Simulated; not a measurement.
Reactions of CH$_{4}$BClS (`SCBCl`).

Computed with an electronic-structure code on PBE0-D4/def2-TZVP structures; ΔE is electronic, products minus reactants. CBS: MP2 limit from def2 TZ/QZ plus the TZ coupled-cluster correction, frozen cores. This one scheme is used for every species. Functionals use def2-TZVPP. Triplets are unrestricted, without spin–orbit coupling. Each species was taken in one conformer, which may not be the lowest. Close contacts that the SMILES don't draw, and that count in the energies: S···B 2.15 Å in `CBCS`.

```csv
reaction,MP2/CBS(def2) (kJ/mol),B2PLYP (kJ/mol),CCSD(T)/CBS(def2) (kJ/mol)
`SCBCl` + `OCF` → `FCOCS` + `BCl`,91,82,85
`SCBCl` + NH₃ → `NCBCl` + H₂S,33,25,28
`SCBCl` + CH₄ → `CBCS` + HCl,75,84,77
`SCBCl` → `[CH2]` (triplet) + `SBCl`,355,333,344
`SCBCl` + `CC(O)F` → `CC(O)(F)BCl` + CH₃SH,28,27,25
`SCBCl` + `C[SiH3]` → `C[SiH2]BCl` + CH₃SH,31,28,25
`SCBCl` + acetic acid → `CC(=O)OBCl` + CH₃SH,-97,-102,-98
`SCBCl` + `C=C=CC` → `C=C=C(C)BCl` + CH₃SH,-43,-39,-37
`SCBCl` + acetylene → `C#CCS` + `BCl`,35,32,37
`SCBCl` + CH₃OH → `COBCS` + HCl,-56,-60,-59
```

Largest T1 diagnostic: 0.015, for `CC(=O)O`.

Wall times of runs on species here (2 to 12 atoms): PBE0-D4/def2-TZVPP single point (25 runs), 0.2 to 10 s each; PBE0-D4/def2-TZVP vibrational analysis (23 runs), 1.5 s to 4 min each. They ran on 2 to 4 threads of various AMD EPYC, Arm Neoverse and Intel Xeon processors (where recorded). Some hosts were shared with other jobs. The program was a development build.
